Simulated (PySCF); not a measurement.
Cost against size for one kind of job: PBE0-D3(BJ)/def2-SVP geometry optimisation, gas phase in PySCF; work: geometry optimisation from a GFN2-xTB start shaken at random. Hardware: one thread of an Arm Neoverse V1 (shared host). Other jobs ran on the host; a repeat could differ by tens of per cent or more. Peak memory is the resident size of the whole Python process, interpreter and libraries included.

| species (SMILES) | atoms | electrons | basis functions | SCF cycles | gradient evaluations | wall time | peak memory |
| --- | --- | --- | --- | --- | --- | --- | --- |
| [N-]=C=O | 3 | 22 | 42 | 38 | 6 | ? | ? |
| [SiH]Br | 3 | 50 | 55 | 47 | 8 | ? | ? |
| FB(F)F | 4 | 32 | 56 | 71 | 13 | 8.2 s | 0.28 GiB |
| CC(=S)B1OCCO1 | 15 | 68 | 151 | 53 | 7 | 72 s | 0.60 GiB |
| [CH3][Pt+]12(<-[PH3])<-[CH2]=[CH]->1[CH2-]->2 | 17 | 128 | 161 | 67 | 9 | 2.4 min | 0.67 GiB |

Q: Estimate the withheld figures.

A: `[N-]=C=O`: 2.4 s, 0.25 GiB; `[SiH]Br`: 7.1 s, 0.27 GiB.

Q: With all rows, how does the wall time grow with the number of basis functions N?

A: A straight line through log(time) against log(N) has slope 2.7 between N = 42 and 161, and the rows scatter about it by a factor of about 1.3 (standard error of the fit). This is a fit to these rows, whose iteration counts differ, not the method's formal scaling.

Q: Which species took longest, and how many times the shortest run?

A: `[CH3][Pt+]12(<-[PH3])<-[CH2]=[CH]->1[CH2-]->2`, at 2.4 min: about 60 times the shortest (2.4 s).
